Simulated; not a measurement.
`F[SiH2]C(F)[SiH3]` + `[SiH3]P` → `F[SiH2]P[SiH3]` + `FC[SiH3]`  (ligand exchange at the Si–C bond)

Isolated molecules relaxed with PBE0-D4/def2-TZVP; ΔE leaves out vibrations. CCSD(T)/CBS is the MP2 limit (def2-TZVPP, def2-QZVPP) plus CCSD(T) − MP2 in def2-TZVPP, frozen cores. This one scheme is used for every species. DFT in def2-TZVPP. One conformer a species, not always the lowest.

```
             level  ΔE (kcal/mol)
            PBE-D4           -9.7
    MP2/def2-QZVPP           -9.3
SCS-MP2/def2-QZVPP           -8.5
      HF/CBS(def2)           -7.7
```

(1) What does CCSD(T)/CBS give? (An estimate is asked.)

Largest T1 diagnostic among the species: 0.013.

Results:

(1) Computed: -8.7 kcal/mol. The listed levels differ from it by -1.0, -0.6, 0.2, 1.0 kcal/mol.

CCSD(T)/CBS has its own doubt, a few kJ/mol and more with outer-core shells, so smaller differences from it don't rank the levels.

Wall-clock times of runs on species here: CCSD(T)/def2-TZVPP single point (4 runs), 14 s to 9.7 min each. They ran on 2 to 4 threads of Arm Neoverse V1 or Arm Neoverse V2 (where recorded). Some shared hosts; development build.
